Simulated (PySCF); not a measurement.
Several orderings of computed values.

Species are written as SMILES; each is one conformer at its optimised geometry, gas phase, non-relativistic unless stated. Electronic properties by PySCF.

Dipoles, sizes and rotational constants follow the conformer. The torsions of the flexible species, by atom-mapped SMILES:
- `[CH3:1][Si@@H:2]([F:3])[S:4][SiH2:5][F:6]`: C1–Si2–S4–Si5 -169°, Si2–S4–Si5–F6 -52°
- `[H]/[N:1]=[CH:2]\[CH:3]=[CH:4]/[CH:5]([F:6])[F:7]`: N1–C2–C3–C4 178°, C3–C4–C5–F6 -179°
- `[CH2:1]=[CH:2][P:3]([NH2:4])[C:5]([F:6])([F:7])[F:8]`: C1–C2–P3–N4 -26°, C2–P3–C5–F6 -59°, H–N4–P3–C2 170°, H–N4–P3–C2 -55°
- `[CH3:1][C@@H:2]([F:3])[C@@H:4]([CH3:5])[F:6]`: C1–C2–C4–C5 49°
- `[CH3:1][C:2]([CH3:3])([F:4])[CH2:5][F:6]`: C1–C2–C5–F6 -61°
- `[CH3:1][CH2:2][C:3]([F:4])([F:5])[C:6]#[N:7]`: C1–C2–C3–F4 -63°

Question: Rank by dipole moment, lowest first (CAM-B3LYP/def2-SVPD at GFN2-xTB geometries).
A. `C=CP(N)C(F)(F)F`
B. `C(F)(F)/C=C\C=N/[H]`
C. `C[C@@H](F)[C@@H](C)F`
D. `[SiH2](F)S[Si@H](F)C`
E. `c1c2sccc2sc1C`

Answer: E (0.67 D), D (1.42 D), A (2.21 D), B (2.66 D), C (3.23 D).

Q: By how much do the two ends of that ranking differ?

A: By 2.56 D, between `C[C@@H](F)[C@@H](C)F` and `Cc1cc2sccc2s1`.

Question: Rank by static isotropic polarisability, highest first (CAM-B3LYP/def2-SVPD at GFN2-xTB geometries).
A. `[H]/N=C\C=C/C(F)F`
B. `C[Si@@H](F)S[SiH2]F`
C. `FC(P(N)C=C)(F)F`
D. `CC(C)(F)CF`
E. `Cc1cc2sccc2s1`

Answer: E (116.1 au), B (82.7 au), C (72.2 au), A (60.5 au), D (51.5 au).

Q: By how much do the two ends of that ranking differ?

A: By 64.6 au, between `Cc1cc2sccc2s1` and `CC(C)(F)CF`.

Question: Rank by HOMO energy, highest first (CAM-B3LYP/def2-SVPD at GFN2-xTB geometries).
A. `FC(F)/C=C\C=N/[H]`
B. `CCC(F)(F)C#N`
C. `Cc1cc2sccc2s1`
D. `C=CP(N)C(F)(F)F`
E. `CC(C)(F)CF`
F. `C[Si@@H](F)S[SiH2]F`

Answer: C (-7.31 eV), D (-8.65 eV), F (-9.19 eV), A (-9.42 eV), E (-10.68 eV), B (-11.87 eV).

Question: Rank by lowest triplet excitation (Tamm–Dancoff), highest first (TDA CAM-B3LYP/def2-SVPD at GFN2-xTB geometries).
A. `Cc1cc2sccc2s1`
B. `[SiH2](F)S[Si@@H](C)F`
C. `C=CP(N)C(F)(F)F`
D. `C[C@@H](F)[C@@H](C)F`

Answer: D (8.90 eV), B (5.90 eV), C (4.20 eV), A (3.23 eV).

Question: Rank by electronic spatial extent ⟨r²⟩ about the centre of nuclear charge, highest first (CAM-B3LYP/def2-SVPD at GFN2-xTB geometries).
A. `C[Si@@H](F)S[SiH2]F`
B. `FC(F)(F)P(N)C=C`
C. `c1c2sccc2sc1C`
D. `C[C@@H](F)[C@@H](C)F`
E. `[H]/N=C\C=C/C(F)F`
F. `FC(F)(C#N)CC`
G. `CC(C)(F)CF`

Answer: C (1570 bohr²), A (1242 bohr²), B (1060 bohr²), E (910 bohr²), F (702 bohr²), D (629 bohr²), G (583 bohr²).

Q: Give the two extremes of that set in Å².

A: `CC(C)(F)CF`: 163 Å²; `Cc1cc2sccc2s1`: 440 Å².

Question: Rank by HOMO–LUMO gap, highest first (CAM-B3LYP/def2-SVPD at GFN2-xTB geometries).
A. `C[Si@@H](F)S[SiH2]F`
B. `FC(C)(C)CF`
C. `CCC(F)(F)C#N`
D. `Cc1cc2sccc2s1`

Answer: C (12.48 eV), B (11.97 eV), A (9.63 eV), D (7.56 eV).

Run times: 7 timed runs behind this (TDDFT CAM-B3LYP/def2-SVPD; inputs of 12 to 15 atoms) took 24 s to 2 min of wall time each (median 35 s), on one thread of Arm Neoverse V1 or Intel Xeon at 2.5 GHz (where recorded). Some hosts were shared with other jobs.
